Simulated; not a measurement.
Results of a calculation; reference values are marked as such.
Correlation energies from several functionals, in hartree. Species: Cu [Ar] 3d10 4s1; K16+ [He] 2s1; Bh7+ [Rn] 5f14. Level of theory: non-relativistic Kohn-Sham, PBE, spin-polarised, spherical densities, point nucleus (a radial shooting solver on a logarithmic mesh with Libxc functionals). Every spin shell is full or empty, so the densities are truly spherical. Functionals are evaluated on that one density, not self-consistently.

functional       Cu       K16+     Bh7+
PW92        -2.5436   -0.29003  -11.221
VWN5        -2.5558   -0.29101  -11.264
Wigner      -1.5138   -0.11812  -5.4851
PBE         -1.3411  -0.058735  -6.7412
P86         -1.5246   -0.13670  -7.5425
PW91        -1.4562  -0.081168  -7.2186
AM05        -2.3404   -0.25401  -10.645
TPSS        -1.3438  -0.057080  -6.7383
revTPSS     -1.3666  -0.059118  -6.7793
r2SCAN      -1.3720  -0.061203  -6.7864
B95         -1.5987   -0.10376  -8.5120
Tao-Mo      -1.2775  -0.041455  -6.6266

Timing: 3 timed runs behind this took 0.11 to 0.41 s of wall time each, on one thread (processor not recorded).
